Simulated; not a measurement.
A made-up structure of CH$_{3}$OSSi (charge +1), singlet:

O1  (-1.048, 0.362, -0.888)
Si2  (0.351, 0.499, -0.091)
C3  (0.286, -1.063, 0.424)
S4  (0.229, -2.271, 0.776)
H5  (-1.885, 0.625, -0.461)
H6  (0.460, 1.270, 1.295)
H7  (1.608, 0.579, -1.056)
(Å)

It is relaxed with PBE-D4/def2-SVP and then PBE0-D4/def2-TZVP. Atoms count as bonded within 1.22 times the sum of their covalent radii (H–H: 0.88 Å). The end point is not checked to be a true minimum.

Task: Does its bonding change? (Judge from chemistry; the calculation decides.)

Result: Computed: No: no bond forms or breaks.

Where it ends: The first stage lowers the energy by 4.69 eV in 7 steps. It ends as CH₃OSSi ([OH][SiH2][C][S]), total charge +1:
O1  (-1.091, 0.612, -0.934)
Si2  (0.289, 0.544, -0.118)
C3  (0.398, -1.293, 0.518)
S4  (0.474, -2.709, 0.965)
H5  (-1.913, 0.965, -0.583)
H6  (0.378, 1.289, 1.153)
H7  (1.465, 0.592, -1.001)
(Å)

Labels in which every atom is bracketed show which atoms are joined, not bond orders.

For scale, one of the runs: PBE0-D4/def2-TZVP relaxation, 154 basis functions, launched by `dft run in.yaml --threads 2 --pin off --events-out ev --progress --plain --max-ram 4352MiB`. Hardware: 2 CPU threads of an Arm Neoverse V2, shared host. Wall time about 25 s.
